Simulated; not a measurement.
Values are calculated unless marked as measured or tabulated.
All-electron atom: Lr in [Rn] 5f14 7s2 7p(up 0.5, down 0.5) (fractional occupations, a model configuration). Level of theory: scalar-relativistic Kohn-Sham, r2SCAN, spin-polarised, spherical densities, finite nucleus; meta-GGA in the generalised Kohn-Sham scheme; Fermi nuclear charge, rms radius 5.95 fm (estimated from 0.836 A^(1/3) + 0.57 fm) (a radial shooting solver on a logarithmic mesh with Libxc functionals).

Radial electron density D(r) = 4 pi r^2 rho(r):

```
   r/bohr * D(r) (the largest magnitude, 210, reaches the edge; | marks zero)
0.0006781 |      *
0.0008021 |       *
0.0009489 |         *
 0.001122 |           *
 0.001317 |              *
 0.001558 |                *
 0.001843 |                   *
  0.00218 |                       *
 0.002559 |                          *
 0.003027 |                             *
 0.003581 |                                 *
 0.004202 |                                    *
 0.004971 |                                      *
  0.00588 |                                       *
 0.006956 |                                        *
 0.008162 |                                       *
 0.009656 |                                     *
  0.01142 |                                   *
  0.01351 |                                  *
  0.01586 |                                  *
  0.01876 |                                     *
  0.02219 |                                          *
  0.02625 |                                                *
   0.0308 |                                                    *
  0.03644 |                                                      *
   0.0431 |                                                   *
  0.05058 |                                               *
  0.05983 |                                           *
  0.07078 |                                            *
  0.08372 |                                                 *
  0.09825 |                                                     *
   0.1162 |                                                   *
   0.1375 |                                          *
   0.1626 |                                   *
   0.1909 |                                   *
   0.2258 |                                       *
   0.2671 |                                       *
   0.3134 |                               *
   0.3708 |                    *
   0.4386 |               *
   0.5188 |              *
   0.6088 |              *
   0.7202 |            *
    0.852 |         *
    1.008 |      *
    1.183 |    *
    1.399 |  *
    1.655 | *
    1.958 |*
    2.297 |*
    2.718 *
    3.215 *
    3.773 *
    4.463 *
    5.279 *
    6.245 *
    7.329 *
    8.669 *
    10.26 *
    12.13 *
    14.24 *
```

D(r) has 5 maxima, at r = 0.00668, 0.0356, 0.102, 0.245, 0.562 bohr, and minima at 0.0143, 0.0633, 0.176, 0.487 bohr, inside which lie 1.80, 10.69, 30.31, 63.18 electrons.

The calculation behind this took 0.34 s (wall time) on one thread (processor not recorded).
